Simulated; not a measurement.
A set of 12 reactions (isomerisation), with CCSD(T)/CBS values in kJ/mol:

```
                                          reaction      ΔE
                       `C=C(Br)CC` → `C/C=C(\C)Br`    -4.1
                `CCCCC(=O)OCCC` → `COC1(OC)CCCCC1`    73.8
 `[SiH3]O[CH]1[NH][AlH]1` → `O=C[N]([AlH2])[SiH3]`  -146.5
                         `C=C(Br)CC` → `CC/C=C\Br`     7.3
   `[SiH3]O[CH]1[NH][AlH]1` → `O[SiH]1C[NH][AlH]1`  -167.2
               `C=C[SiH](O)F` → `C[C@H]1O[Si@H]1F`   139.6
               `CCCCC(=O)OCCC` → `CCCCC(=O)OC(C)C`   -14.2
                  `C=C[SiH](O)F` → `C=C(F)[SiH2]O`   240.9
                    `C=C[SiH](O)F` → `C=CO[SiH2]F`    78.7
             `CCCCC(=O)OCCC` → `CC(C)COC(=O)C(C)C`    -7.5
`[SiH3]O[CH]1[NH][AlH]1` → `C=[N][Al]([OH])[SiH3]`  -185.4
                   `C=C[SiH](O)F` → `FC1CO[SiH2]1`   313.9
```

Isolated molecules relaxed with PBE0-D4/def2-TZVP; ΔE leaves out vibrations. CCSD(T)/CBS is the MP2 limit (def2-TZVPP, def2-QZVPP) plus CCSD(T) − MP2 in def2-TZVPP, frozen cores. Double bonds are as drawn, so ΔE can hold a change between cis and trans. Functionals use def2-TZVPP. B3LYP here is the variant with VWN-RPA as its local correlation; programs differ in this. For Br outer-core shells are correlated without core-valence functions, which leaves a few kJ/mol of doubt a bond. Scalar relativity is left out up to krypton. One conformer a species, not always the lowest. Close contacts that the SMILES don't draw, and that count in the energies: H···Al 1.97 Å in `[SiH3]O[CH]1[NH][AlH]1`.

(1) Give the mean, mean absolute and largest difference (level minus CCSD(T)/CBS, kJ/mol) for: PBE-D4, PBE0-D4, B3LYP-D4, ωB97X-V, ωB97M-V, B2PLYP, PBE0, B3LYP, MP2/def2-TZVPP, SCS-MP2/def2-TZVPP, HF/def2-QZVPP, SCS-MP2/def2-QZVPP, HF/CBS(def2), MP2/CBS(def2). (An estimate is asked.)

The largest T1 diagnostic in the set is 0.015, for `O=C[N]([AlH2])[SiH3]` (customary mark 0.02).

CCSD(T)/CBS is a level of theory with its own doubt, and the functionals carry their triple-zeta basis error, so these figures describe this set and don't rank the functionals.

## Answers

(1) Computed: 
```csv
level,mean,mean absolute,largest
PBE-D4,-4.6,13.7,-37.2
PBE0-D4,-4.6,9.4,-32.9
B3LYP-D4,-3.8,7.9,-17.6
ωB97X-V,-5.9,8.1,-32.2
ωB97M-V,-1.7,5.4,-17.2
B2PLYP,-1.8,7.0,24.3
PBE0,-4.1,10.9,-33.1
B3LYP,-3.2,11.6,37.9
MP2/def2-TZVPP,0.5,3.2,7.5
SCS-MP2/def2-TZVPP,-1.5,3.4,-15.2
HF/def2-QZVPP,-4.7,19.7,-63.9
SCS-MP2/def2-QZVPP,-0.1,2.8,-10.5
HF/CBS(def2),-4.7,19.7,-63.8
MP2/CBS(def2),2.6,4.4,12.3
```

Wall-clock times of runs on species here (10 to 26 atoms): PBE-D4/def2-TZVPP single point (16 runs), 1.1 to 8 s each on 4 threads, plus one NVIDIA H100 GPU for 4 of the runs; B97M-V/def2-TZVPP single point (9 runs), 3.5 to 14 s each on 4 threads, plus one NVIDIA H100 GPU for 4 of the runs; MP2/def2-QZVPP single point (16 runs), 7 to 38 s each on 4 threads, plus one NVIDIA H100 GPU for 4 of the runs; PBE0-D4/def2-TZVP vibrational analysis (5 runs), 61 s to 3.9 min each on 4 threads. They ran on various AMD EPYC, Arm Neoverse and Intel Xeon processors. The hosts and some GPUs were shared, so the times are rough. The program was a development build.
